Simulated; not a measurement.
Born–Oppenheimer molecular dynamics of C₄H₁₀OSi (16 atoms, charge 0, multiplicity 1). It goes on from the last frame of an earlier run, with new velocities.

The calculation used RKS BLYP/STO-3G.

```
ensemble                      : NVE (velocity Verlet)
time step                     : 0.5 fs
steps asked                   : 190
starting velocities drawn for : 200 K
seed                          : 874860
```

First frame:

```xyz
16
Properties=species:S:1:pos:R:3
C 0.533 0.163 1.930
C 0.758 0.240 0.429
C 0.770 -1.089 -0.432
C -0.235 -0.674 -1.662
Si -0.737 0.879 -0.706
O -2.384 0.827 -0.119
H 1.415 -0.091 2.544
H -0.231 -0.635 2.164
H 0.199 1.047 2.494
H 1.633 0.896 0.202
H 0.261 -1.866 0.125
H 1.762 -1.432 -0.861
H 0.364 -0.648 -2.615
H -1.071 -1.400 -1.764
H -0.600 2.230 -1.155
H -2.507 1.696 0.435
```

Task: What does the run give?

Result: All steps were run.

```
steps done                                               : 190
time covered                                             : 95 fs
mean temperature over the second half                    : 254 K
spread of the potential energy over the second half      : 4.8 meV per atom
mean potential energy of the second half above the start : -6.1 meV per atom
```

The conserved energy stayed within 0.18 meV per atom of its start (net change -0.027 meV per atom), so the integration is sound. A run of 0.095 ps of so small a system gives no equilibrium averages. Limits of this set-up: minimal basis.

Task: What happens to the structure?

Result: The same pairs are bonded in the first frame and the last. Pairs count as bonded within 1.25 times the sum of covalent radii (0.12 Å more for H–H). Another seed would give other details.

Task: How do temperature and energy run in time?

Result: 
```json
{"time (fs)": "0", "T (K)": "200", "potential energy less start (eV)": "0.000", "conserved less start (meV/atom)": "0.00"}
{"time (fs)": "7.5", "T (K)": "301", "potential energy less start (eV)": "-0.181", "conserved less start (meV/atom)": "0.04"}
{"time (fs)": "15", "T (K)": "240", "potential energy less start (eV)": "-0.072", "conserved less start (meV/atom)": "-0.04"}
{"time (fs)": "22.5", "T (K)": "172", "potential energy less start (eV)": "0.052", "conserved less start (meV/atom)": "0.10"}
{"time (fs)": "30", "T (K)": "282", "potential energy less start (eV)": "-0.148", "conserved less start (meV/atom)": "0.00"}
{"time (fs)": "37.5", "T (K)": "268", "potential energy less start (eV)": "-0.123", "conserved less start (meV/atom)": "0.00"}
{"time (fs)": "45", "T (K)": "195", "potential energy less start (eV)": "0.008", "conserved less start (meV/atom)": "0.01"}
{"time (fs)": "52.5", "T (K)": "237", "potential energy less start (eV)": "-0.066", "conserved less start (meV/atom)": "0.03"}
{"time (fs)": "60", "T (K)": "295", "potential energy less start (eV)": "-0.172", "conserved less start (meV/atom)": "0.01"}
{"time (fs)": "67.5", "T (K)": "153", "potential energy less start (eV)": "0.087", "conserved less start (meV/atom)": "0.10"}
{"time (fs)": "75", "T (K)": "333", "potential energy less start (eV)": "-0.242", "conserved less start (meV/atom)": "-0.06"}
{"time (fs)": "82.5", "T (K)": "192", "potential energy less start (eV)": "0.015", "conserved less start (meV/atom)": "0.11"}
{"time (fs)": "90", "T (K)": "304", "potential energy less start (eV)": "-0.190", "conserved less start (meV/atom)": "-0.05"}
```

Run time: 12 min on 1 thread of Arm Neoverse V1 (shared host), peak memory 0.1 GiB.
